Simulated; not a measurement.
Reaction (cleavage of the B–Ge bond): `C[BH][GeH3]` + `NC=[Se]` → `CBNC=[Se]` + GeH₄

Calculated with an electronic-structure code (gas phase, PBE0-D4/def2-TZVP geometries, no zero-point term in ΔE). CBS: MP2 limit from def2 TZ/QZ plus the TZ coupled-cluster correction, frozen cores. Functionals use def2-TZVPP. HSE06 is defined as in plane-wave codes. For Ge, Se outer-core shells are correlated without core-valence functions, which leaves a few kJ/mol of doubt a bond. Scalar relativity is left out up to krypton. One conformer a species, not always the lowest.

`C[BH][GeH3]`:

```xyz
10

C    -0.678   -1.343   -0.538
B     0.221   -0.542    0.436
Ge    0.478    1.505    0.329
H    -1.095   -2.263   -0.123
H     0.035   -1.670   -1.318
H    -1.451   -0.774   -1.057
H     0.849   -1.130    1.272
H    -0.116    2.162    1.594
H    -0.211    2.156   -0.887
H     1.968    1.900    0.292
```

`NC=[Se]`:

```xyz
6

N     0.370    0.505   -0.402
C    -0.393   -0.384    0.223
Se    0.031   -1.265    1.711
H     0.066    0.967   -1.242
H     1.279    0.726   -0.027
H    -1.353   -0.549   -0.264
```

`CBNC=[Se]`:

Z-matrix (Å, degrees):
```
C
B 1 1.557
H 1 1.096 2 109.1
H 1 1.090 2 117.1 3 -123.2
H 1 1.096 2 108.9 3 114.0
N 2 1.428 1 124.7 3 124.8
H 2 1.197 1 120.7 3 -55.4
C 6 1.354 2 128.0 1 -0.1
H 6 1.013 2 119.2 1 179.8
Se 8 1.768 6 125.5 2 179.9
H 8 1.086 6 114.0 2 -0.1
```

GeH₄:

Cartesian coordinates in Å:
```
Ge 0.000 0.000 0.000
H -1.048 0.801 -0.784
H -0.706 -1.018 0.905
H 0.836 0.956 0.861
H 0.918 -0.740 -0.982
```

(1) Is it downhill or uphill in electronic energy at CCSD(T)/CBS, and by how much? (Estimate.)

(2) What do these levels give: B97M-V, CAM-B3LYP-D4, ωB97M-V, HSE06, CAM-B3LYP, RPA@PBE/def2-TZVPP, MP2/def2-SVP, CCSD/def2-SVP, HF/def2-QZVPP, MP2/def2-QZVPP, SCS-MP2/def2-QZVPP, HF/CBS(def2)? (Best estimate.)

(3) What do rigid-rotor, harmonic-oscillator terms from PBE0-D4/def2-TZVP frequencies (298.15 K, 1 bar) make of the CCSD(T)/CBS value? (Estimate.)

Largest T1 diagnostic among the species: 0.017.

Results:

(1) The calculation gave: Downhill: ΔE = -129.3 kJ/mol.

(2) The calculation gave: B97M-V -132.2, CAM-B3LYP-D4 -133.1, ωB97M-V -128.5, HSE06 -122.3, CAM-B3LYP -131.5, RPA@PBE/def2-TZVPP -131.5, MP2/def2-SVP -152.9, CCSD/def2-SVP -148.7, HF/def2-QZVPP -132.2, MP2/def2-QZVPP -134.2, SCS-MP2/def2-QZVPP -134.0, HF/CBS(def2) -132.4 kJ/mol.

(3) The calculation gave: ΔZPE = -1.5 kJ/mol, ΔH = -131.7 kJ/mol, ΔS = -42 J/(mol·K), ΔG = -119.3 kJ/mol.

Leaving LDA and LC-ωPBE aside and taking each functional with its dispersion term where it has one, the values, not all of them listed here, spread over 11.4 kJ/mol, from CAM-B3LYP-D4 to PBE-D4. LDA lies −10.2 kJ/mol from PBE without D4. From BLYP to BHLYP (50 % exact exchange), in def2-TZVPP and without D4, ΔE moves by −6.6 kJ/mol.

Wall-clock times of runs on species here (5 to 11 atoms): PBE-D4/def2-TZVPP single point (4 runs), 0.8 to 3.5 s each on 2 to 4 threads; CAM-B3LYP-D4/def2-TZVPP single point (4 runs), 0.9 to 15 s each on 2 to 4 threads; LC-wPBE/def2-TZVPP single point (2 runs), 1.9 to 13 s each on 2 to 4 threads; B97M-V/def2-TZVPP single point (4 runs), 2.3 to 22 s each on 2 to 4 threads; CCSD(T)/def2-QZVPP single point, 33 s on 2 threads; PBE0-D4/def2-TZVP vibrational analysis (4 runs), 17 s to 7.5 min each on 2 to 4 threads. They ran on Arm Neoverse V1 or Arm Neoverse V2 (where recorded). Some hosts were shared with other jobs. The program was a development build.
